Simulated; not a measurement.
A set of 12 reactions (ligand exchange), with CCSD(T)/CBS values in kJ/mol:

| reaction | ΔE |
| --- | --- |
| `NBO[SiH3]` + H₂Se → `NB[SeH]` + `O[SiH3]` | 57.0 |
| `[SiH3]C[SiH2]Cl` + `CNC(C)C` → `CC(C)N(C)[SiH2]Cl` + `C[SiH3]` | -56.9 |
| `B[Se]C(C)O` + `N[SiH]([SiH3])S` → `BN[SiH]([SiH3])S` + `CC(O)[SeH]` | -31.4 |
| `O[SiH](O)[CH2][GeH3]` + `N[SiH](O)Cl` → `O[SiH](O)N[SiH](O)Cl` + `[CH3][GeH3]` | -73.2 |
| `OC(O)(F)[SiH3]` + `[SH][SnH3]` → `[SiH3][S][SnH3]` + `OC(O)F` | -99.3 |
| `NBO[SiH3]` + CH₃NH₂ → `CNBN` + `O[SiH3]` | 24.6 |
| `[OH][Ge]([GeH3])([GeH3])[GeH3]` + `O[SiH](F)F` → `F[SiH](F)[O][GeH3]` + `[OH][GeH]([GeH3])[GeH3]` | 1.3 |
| `C#C[SiH2]O` + `S[SiH2]Cl` → `O[SiH2]S[SiH2]Cl` + `C#C` | -36.1 |
| `[SiH3]C[SiH2]Br` + `O=C[SiH](O)Cl` → `O=C[SiH](Cl)O[SiH3]` + `C[SiH2]Br` | -100.5 |
| `C=[CH][AlH][CH2][SiH3]` + `F[SiH](F)S` → `F[SiH](F)S[SiH3]` + `C=[CH][AlH][CH3]` | -50.1 |
| `[SiH3][Ga]([Cl])[Cl]` + `[SiH3]C[SeH]` → `[SiH3]C[Se][SiH3]` + `[Cl][GaH][Cl]` | -29.2 |
| `C[SiH](Cl)[SnH3]` + `C=N` → `C=N[SiH](C)Cl` + `[SnH4]` | -28.3 |

Calculated with an electronic-structure code (gas phase, PBE0-D4/def2-TZVP geometries, no zero-point term in ΔE). CBS: MP2 limit from def2 TZ/QZ plus the TZ coupled-cluster correction, frozen cores. This one scheme is used for every species. DFT in def2-TZVPP. B3LYP here is the variant with VWN-RPA as its local correlation; programs differ in this. Elements past krypton have def2 core potentials. For Br, Ga, Ge, Se, Sn outer-core shells are correlated without core-valence functions, which leaves a few kJ/mol of doubt a bond. Scalar relativity is left out up to krypton. Each species was taken in one conformer, which may not be the lowest.

Problem. Give the mean, mean absolute and largest difference (level minus CCSD(T)/CBS, kJ/mol) for: PBE-D4, ωB97M-V, B2PLYP, r2SCAN, PBE0, B3LYP, SCS-MP2/def2-TZVPP, CCSD/def2-TZVPP, CCSD(T)/def2-TZVPP, HF/def2-QZVPP, SCS-MP2/def2-QZVPP, HF/CBS(def2), MP2/CBS(def2), CCSD/CBS(def2). (An estimate is asked.)

Solution. The calculation gave: 
```
             level  mean  mean absolute  largest
            PBE-D4   3.9            6.2     14.8
           ωB97M-V  -1.0            3.3    -10.1
            B2PLYP  -0.3            4.0     -9.3
            r2SCAN   0.7            2.9     -7.4
              PBE0   3.0            4.2     10.4
             B3LYP   2.0            5.5     12.7
SCS-MP2/def2-TZVPP  -2.7            4.5    -11.5
   CCSD/def2-TZVPP  -0.2            4.0     -7.7
CCSD(T)/def2-TZVPP   0.0            2.8     -6.3
     HF/def2-QZVPP  -5.0           13.9    -37.6
SCS-MP2/def2-QZVPP  -2.9            4.0    -11.1
      HF/CBS(def2)  -5.1           14.0    -38.1
     MP2/CBS(def2)  -2.7            3.6     -7.9
    CCSD/CBS(def2)  -0.2            1.5     -3.6
```

The largest T1 diagnostic in the set is 0.014, for `O=C[SiH](O)Cl` (customary mark 0.02).

CCSD(T)/CBS is a level of theory with its own doubt, and the functionals carry their triple-zeta basis error, so these figures describe this set and don't rank the functionals.

Wall times of runs on species here (3 to 19 atoms): PBE-D4/def2-TZVPP single point (46 runs), 0.4 to 15 s each on 2 to 4 threads, plus one NVIDIA H100 GPU for 4 of the runs; B97M-V/def2-TZVPP single point (34 runs), 0.85 to 31 s each on 2 to 4 threads, plus one NVIDIA H100 GPU for 2 of the runs; wB97M-V/def2-TZVPP single point (46 runs), 1.1 to 50 s each on 2 to 4 threads, plus one NVIDIA H100 GPU for 4 of the runs; MP2/def2-QZVPP single point (40 runs), 3.8 to 34 s each on 2 to 4 threads, plus one NVIDIA H100 GPU for 6 of the runs; PBE0-D4/def2-TZVP relaxation (46 runs), 2.4 s to 4 min each on 2 to 4 threads, plus one NVIDIA H100 GPU for 7 of the runs; PBE0-D4/def2-TZVP vibrational analysis (32 runs), 4.5 s to 3.6 min each on 2 to 4 threads, plus one NVIDIA H100 GPU for 2 of the runs. They ran on various AMD EPYC, Arm Neoverse and Intel Xeon processors (where recorded). Some hosts and some GPUs were shared, and the program was a development build.
